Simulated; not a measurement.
Reactions of CH₅NOSi, SMILES `CO[Si]N`.

Program: an electronic-structure code. Geometries: PBE0-D4/def2-TZVP. ΔE: electronic, gas phase. CCSD(T)/CBS is the MP2 limit (def2-TZVPP, def2-QZVPP) plus CCSD(T) − MP2 in def2-TZVPP, frozen cores. This one scheme is used for every species. For As, Br outer-core shells are correlated without core-valence functions, which leaves a few kJ/mol of doubt a bond. Scalar relativity is left out up to krypton. Each species was taken in one conformer, which may not be the lowest.

(1) Order these by ΔE at CCSD(T)/CBS, lowest first. (Estimate.)
A. `CO[Si]N` + H₂O → `N[Si]O` + CH₃OH
B. `CO[Si]N` + HBr → `N[Si]Br` + CH₃OH
C. `CO[Si]N` + HBr → `CO[Si]Br` + NH₃
D. `CO[Si]N` + H–F → `CO[Si]F` + NH₃
E. `CO[Si]N` → `N=C[SiH2]O`
F. `CO[Si]N` + `N1[SiH2][AsH]1` → `C[As]1N[SiH2]1` + `N[Si]O`
G. `CO[Si]N` + H₂ → `CO[SiH]` + NH₃
H. `CO[Si]N` → `NC1O[SiH2]1`

Largest T1 diagnostic: 0.015, for `CO[SiH]`.

Answers

(1) D (-18.9 kcal/mol), F (-15.7 kcal/mol), C (-9.9 kcal/mol), B (-0.7 kcal/mol), A (+2.6 kcal/mol), E (+11.7 kcal/mol), G (+23.8 kcal/mol), H (+40.1 kcal/mol).

Wall times of runs on species here (2 to 10 atoms): PBE0-D4/def2-TZVPP single point (16 runs), 0.05 to 4.1 s each; PBE0-D4/def2-TZVP vibrational analysis (16 runs), 0.15 s to 2.5 min each. They ran on 2 to 4 threads of various AMD EPYC and Arm Neoverse processors (where recorded). Some hosts were shared, and the program was a development build.
